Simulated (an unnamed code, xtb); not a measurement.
# Two isomers of C3H6B2N2

Structure I is `Bc1c[nH]c(B)n1`, a singlet and structure II is `Bc1cncn1B`, a singlet. Both are isolated molecules in the gas phase, relaxed with B3LYP/def2-SVP; the shapes shown needn't be the lowest conformers.

I (Å):

```xyz
13

C    -1.0478    0.5495   -0.1000
C    -0.8006    0.5332    1.2889
C     0.6633   -0.7760    0.2384
B    -2.1432    1.3305   -0.8317
B     1.8361   -1.7391    0.0555
N     0.2480   -0.2809    1.4830
N    -0.1237   -0.2696   -0.7073
H    -2.2514    1.2606   -2.0284
H    -2.9033    2.0221   -0.1952
H    -1.3097    1.0472    2.1029
H     0.6788   -0.5092    2.3731
H     2.4578   -2.1108    1.0235
H     2.1315   -2.1191   -1.0444
```

II (Å):

```xyz
13

C    -0.6916    0.4361    0.2717
C    -0.8798    0.7852    1.6024
C     0.5783   -0.7535    1.6732
B    -1.3749    1.0227   -0.9525
B     0.8917   -1.3548   -0.7210
N    -0.0965    0.0500    2.4540
N     0.2880   -0.5963    0.3316
H    -1.1402    0.6476   -2.0717
H    -2.1827    1.8996   -0.7726
H    -1.5610    1.5500    1.9773
H     1.3094   -1.4915    2.0076
H     1.7049   -2.1821   -0.4039
H     0.5784   -1.1504   -1.8580
```

Question: Which of the two would you expect CCSD(T)/def2-SVP + ΔMP2/def2-TZVPP electronic energies to favour?

Answer: Structure II; the calculation gives E(II) − E(I) = −20.4 kcal/mol.

The same difference at several levels:

```json
{"level": "GFN2-xTB", "geometry": "GFN2-xTB", "E(II) − E(I) (kcal/mol)": "−23.7", "departure from the last row (kcal/mol)": "−3.3", "job, with rough time for the two": "optimisation"}
{"level": "HF/STO-3G", "geometry": "GFN2-xTB", "E(II) − E(I) (kcal/mol)": "−25.1", "departure from the last row (kcal/mol)": "−4.7", "job, with rough time for the two": "single point, 0.32 s"}
{"level": "r2SCAN-D4/def2-SVP", "geometry": "GFN2-xTB", "E(II) − E(I) (kcal/mol)": "−18.2", "departure from the last row (kcal/mol)": "+2.2", "job, with rough time for the two": "single point, 2.4 s"}
{"level": "B3LYP/def2-SVP", "geometry": "B3LYP/def2-SVP", "E(II) − E(I) (kcal/mol)": "−18.9", "departure from the last row (kcal/mol)": "+1.6", "job, with rough time for the two": "optimisation, 23 s"}
{"level": "HF/def2-SVP", "geometry": "B3LYP/def2-SVP", "E(II) − E(I) (kcal/mol)": "−22.2", "departure from the last row (kcal/mol)": "−1.7", "job, with rough time for the two": "part of the CCSD(T) run"}
{"level": "MP2/def2-SVP", "geometry": "B3LYP/def2-SVP", "E(II) − E(I) (kcal/mol)": "−19.5", "departure from the last row (kcal/mol)": "+1.0", "job, with rough time for the two": "part of the CCSD(T) run"}
{"level": "CCSD(T)/def2-SVP", "geometry": "B3LYP/def2-SVP", "E(II) − E(I) (kcal/mol)": "−20.8", "departure from the last row (kcal/mol)": "−0.4", "job, with rough time for the two": "single point"}
{"level": "CCSD(T)/def2-SVP + ΔMP2/def2-TZVPP", "geometry": "B3LYP/def2-SVP", "E(II) − E(I) (kcal/mol)": "−20.4", "departure from the last row (kcal/mol)": "", "job, with rough time for the two": "single point, 31 s"}
```

As drawn, II has 1 B–N, 1 C–H in place of 1 C–B, 1 N–H.

None of the levels shown reverses the order. The largest departure from CCSD(T)/def2-SVP + ΔMP2/def2-TZVPP is that of HF/STO-3G, 4.7 kcal/mol. The last row adds to CCSD(T) the change of the MP2 difference between the two basis sets, here +0.4 kcal/mol.

With thermal terms from frequencies at re-optimised GFN2-xTB minima (ideal gas, soft modes damped towards free rotors, one conformer each, 298.15 K, 1 atm): the zero-point term adds +0.6 kcal/mol; ΔH is −20.0 and ΔG −19.7 kcal/mol.

The correlated steps freeze 7 core orbitals. Run with the unnamed code, xtb 6.7.1; the last row on 2 threads of Intel(R) Xeon(R) 6975P-C (Granite Rapids) on a shared host.
